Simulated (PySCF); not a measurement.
# Assigning NMR signals

Cartesian coordinates in Å; atom numbers follow the order of the lines, from 1:
```xyz
19

B    -0.0056    0.0042   -0.7998
C     0.0040   -0.0063    0.7841
N     0.0080   -0.0117    1.9469
C     0.0110   -0.0187    3.3525
H     0.5275    0.8751    3.7307
H     0.5281   -0.9160    3.7218
H    -1.0219   -0.0208    3.7293
C     1.5624    0.0123   -1.2692
H     1.5785    0.0218   -2.3725
H     2.1236   -0.8817   -0.9484
H     2.1221    0.9012   -0.9325
C    -0.8000    1.3664   -1.2390
H    -0.8195    1.4001   -2.3419
H    -0.3101    2.2945   -0.8990
H    -1.8496    1.3959   -0.9001
C    -0.7883   -1.3579   -1.2599
H    -1.8355   -1.4067   -0.9161
H    -0.2848   -2.2857   -0.9391
H    -0.8126   -1.3726   -2.3631
```

[PySCF 2.14: shielding tensors at KT2/pcSseg-1 (GIAO); couplings computed with B3LYP/pcJ-1 (spin–dipole term only in couplings to heteroatoms); geometry: PBE0-D3(BJ)/def2-SVP; relativity neglected; a single conformation; gas phase; one averaged value for each set of equivalent atoms]

Shifts are taken against calculated references (same method and geometry level): ¹³C (σ = 183.22 ppm) and ¹H (σ = 31.18 ppm) against TMS.

(1) Assign these signals to the numbered atoms. ¹³C{¹H} NMR (computed): δ 144.6, 27.2, 10.4.

(2) Assign these signals to the numbered atoms. ¹H NMR (600 MHz, computed): δ 3.38 (s, 3H), -0.10 (s, 9H).

## Answers

(1) 
144.6 → C2, carbon bonded to B, N
27.2 → C4, carbon bonded to N, 3 H
10.4 → C8/C12/C16, carbon bonded to B, 3 H

(2) 
| δ (ppm) | atoms | environment | reason |
| --- | --- | --- | --- |
| 3.38 | H5/H6/H7 | hydrogen on a carbon bonded to N | – |
| -0.10 | H9/H10/H11/H13/H14/H15/H17/H18/H19 | hydrogen on a carbon bonded to B | – |

A carbon bonded to boron is broadened by the quadrupolar boron nucleus and is often missing from a measured spectrum. Shifts are as computed. Against solution values, carbons near 30 ppm lie about +2 ppm off and those near 130 ppm about -5 ppm. Of 1211 compounds with measured shifts, 218 miss one by over three times the rms of a fit or turn the order of signals round; such compounds aren't used in these exercises.

Wall-clock times with 19 atoms in the input: KT2/pcSseg-1 NMR shielding, 37 s; B3LYP/pcJ-1 indirect spin-spin coupling, 2.5 min. They ran on one thread of Arm Neoverse V1. Each time covers all that its run computed. The hosts were shared, so the times are rough.
